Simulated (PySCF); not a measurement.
The PySCF input:
```python
from pyscf import gto, scf, dft

mol = gto.Mole()
mol.atom = '''
    Se    0.09953013    0.11985247    0.83385844
    Cl    1.01690937    1.22996103   -0.75042855
    Cl   -1.21596964   -1.46966598   -0.91728834
'''
mol.basis = 'def2-svpd'
mol.charge = -1
mol.spin = 1
mol.verbose = 4
mol.build()

mf = dft.UKS(mol)
mf.xc = 'b3lyp'
mf = mf.density_fit(auxbasis='def2-universal-jkfit')
mf.kernel()
```

Q: What does this run give for the <S^2>, total energy, number of basis functions, HOMO energy, Mulliken (on the basis functions themselves) charges in atom order?

A: 
The <S^2> is 0.753 and the total energy is -3321.5299 Eh. The number of basis functions is 95, the HOMO energy is -0.92 eV and the Mulliken (on the basis functions themselves) charges in atom order is Se1 0.06, Cl2 -0.43, Cl3 -0.62.

These values belong to the state on which the SCF converged, which isn't shown to be the lowest. The geometry comes from GFN2-xTB and wasn't relaxed with B3LYP. One of its Se–Cl distances is much longer than the other, so the two Cl atoms aren't equivalent here.
